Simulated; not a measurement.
The gradient vanishes at this geometry of C2H5AlO, reached from a start meant as C2H5AlO (point group Cs).

```xyz
9

C     -1.1701    -0.6302     0.0902
C     -0.6071     0.5064     0.4767
Al     2.4661    -0.0586    -0.9063
O      0.7315     0.8084     0.1593
H     -0.6068    -1.3665    -0.4880
H     -2.2066    -0.8277     0.3545
H     -1.1061     1.2861     1.0543
H      0.9864     1.6769     0.5167
H      1.5125    -1.3946    -1.2575
```
Charge 0, spin multiplicity 1.

Task: Is this stationary point a minimum or a saddle point for PBE/def2-TZVP, restricted? Give the evidence from the Hessian.

Result: Minimum. Vibrational wavenumbers (cm⁻¹): 83, 148, 158, 208, 331, 459, 610, 687, 864, 875, 933, 1056, 1218, 1300, 1361, 1571, 1670, 3073, 3119, 3190, 3693. Another start of this set ends 62.6 kcal/mol lower at this level (the intended structure, SMILES C=[CH][AlH][OH]; Cs).
